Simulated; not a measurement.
The numbers below are computed, except where a source is named.
Neutral copernicium, 112 electrons, occupied as [Rn] 5f14 6d10 7s2 (a chosen configuration; the ground configuration is not known). Code: a radial shooting solver on a logarithmic mesh with Libxc functionals. Model: Dirac Kohn-Sham, LDA (Slater exchange, Perdew-Wang correlation), spin-unpolarised, spherical densities, finite nucleus; Fermi nuclear charge, rms radius 6.07 fm (estimated from 0.836 A^(1/3) + 0.57 fm).

X-ray form factor f0, the Fourier transform of the density (f0(0) = 112):

sin(theta)/lambda (1/angstrom),f0 (electrons)
0.05,110.596
0.1,106.837
0.15,101.720
0.2,96.166
0.25,90.727
0.3,85.633
0.4,76.633
0.5,69.027
0.6,62.551
0.8,52.264
1,44.704
1.25,37.880
1.5,32.801
2,25.014

Run time: the run behind this needed 0.17 s (wall time) on one thread (processor not recorded).
